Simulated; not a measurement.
Atom: cesium atom, Cs, net charge 0, doublet state.

Property: electron affinity (to the singlet state of charge -1; a negative value means that the extra electron is unbound and the number depends on the basis; each state is the SCF solution reached for its spin; for the singlet the Hartree-Fock reference is unstable and T1 is 0.040), in eV. Frozen core in correlated methods unless marked; unrestricted references for open shells; no spin-orbit coupling. Frozen are the shells of the preceding noble gas and the d and f shells that filled before the atom's block. The outer core of K, Ca and their heavier congeners is not correlated, a term that matters for these elements. Elements after Kr use the def2 effective core potentials (scalar-relativistic). Only the aug- sets hold the full diffuse shells that anions need, so the other rows hang on the basis. 

| level | program | electron affinity (eV) |
|---|---|---|
| HF/def2-QZVPPD | unnamed code | -0.09 |
| SVWN5/def2-TZVPD | unnamed code | 0.55 |
| r2SCAN/def2-TZVPD | unnamed code | 0.36 |
| B2PLYP/def2-TZVPD | unnamed code | 0.34 |
| SCS-MP2/def2-TZVPPD | unnamed code | 0.28 |
| CCSD/def2-QZVPPD | unnamed code | 0.43 |

The program is an electronic-structure code.
